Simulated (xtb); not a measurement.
A run for xtb: GFN2-xTB on AlH5O2 (SMILES O.[OH][AlH2]), a point of a bond scan (R = 1.170 Å).

```
$ xtb mol.xyz --gfn 2 --sp --chrg 0 --uhf 0
8

Al     0.63692755    -0.33807425    -0.21650134
H      1.18157590    -1.61422183     0.54739200
H      1.63708861     0.67314437    -0.92459902
O     -0.97879255    -0.43238693    -0.86834801
H     -1.40640006    -1.25386387    -1.10928588
O     -0.12701361     0.91550239     1.16270811
H     -1.22662760     0.89778438     0.76237265
H      0.19748522     1.82424557     1.11703438
```

Q: Predict the final total energy.

A: -11.8137 hartree.
